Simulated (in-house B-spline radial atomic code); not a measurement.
Whole-atom quantities along the 68-electron series, configuration [Xe] 4f14. Breit and QED terms are first order and not part of the total energy; the density at the nucleus is averaged over the nuclear charge. Computed with a radial B-spline atomic code at the basis-set limit: Dirac-Hartree-Fock, average of the configuration, finite nuclei.

For ions that NIST doesn't list, the configuration is carried over from the isoelectronic series.

```csv
ion,Z,E/Z² (Eh),Σ<r²> (bohr²),n(0)/Z³ (bohr⁻³),Lamb diamagnetic shielding (ppm),repulsion over attraction,Breit energy (eV),vacuum polarisation (eV),Dirac less non-relativistic energy (Eh)
Ds42+,110,-3.6475,4.7577,18.263,18949.4,0.095447,1940.28,-690.88,-5809.58
Rg43+,111,-3.6696,4.6147,19.425,19324.5,0.094105,2011.01,-738.73,-6092.27
Cn44+,112,-3.6919,4.4775,20.616,19710.1,0.092767,2084.12,-789.83,-6387.4
Fl46+,114,-3.7376,4.2198,23.291,20518.3,0.090085,2238.2,-904.1,-7019.33
Mc47+,115,-3.7611,4.0985,24.845,20943.4,0.088736,2319.5,-968.38,-7358.11
Lv48+,116,-3.7849,3.982,26.44,21381.8,0.087391,2403.67,-1037.12,-7711.94
Ts49+,117,-3.8093,3.8699,28.216,21836.7,0.086039,2491.04,-1111.71,-8082.99
Og50+,118,-3.8342,3.7621,30.135,22308.2,0.084683,2581.73,-1192.28,-8471.64
```

With what power of Z does the column «Breit energy (eV)» change over this range?

A fit of the logarithm of its size against log Z from Z = 110 to 118 has slope 4.07.

Time and hardware: 16 timed runs behind this needed 0.1 to 1.6 s of wall time each (median 0.4 s), on one thread (processor not recorded).
